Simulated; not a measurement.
Cartesian coordinates in Å:
```
C 2.271 0.631 2.186
C 1.245 0.400 1.577
Hf -0.574 -0.014 0.468
F -2.037 -0.047 1.659
C -0.893 1.539 -1.015
C -1.060 2.405 -1.851
C -0.407 -1.940 -0.517
C -0.303 -3.015 -1.075
H 3.173 0.834 2.720
H -1.205 3.166 -2.586
H -0.210 -3.958 -1.567
```

Charge 0, multiplicity 1. Hf: def2 effective core potential.

(1) List the ωB97M-V/def2-TZVPP orbital energies in eV. (Best estimate.)

Answers

(1) Computed: Occupied: -677.46, -281.92, -281.92, -281.92, -281.04, -281.04, -281.04, -72.05, -40.97, -40.18, -40.18, -34.52, -23.70, -23.65, -23.65, -17.90, -17.82, -17.82, -15.44, -14.95, -14.95, -13.88, -12.94, -12.94, -11.03, -11.03, -10.89, -10.64, -10.64, -10.46. Lowest empty: -0.28, -0.28, 0.44, 1.06, 1.06, 1.41, 3.34, 3.37.

Wall-clock times of runs on this molecule (11 atoms): B97M-V/def2-TZVPP single point, 18 s; wB97M-V/def2-TZVPP single point, 23 s. They ran on 4 threads of Arm Neoverse V1. The hosts were shared, and the program was a development build.
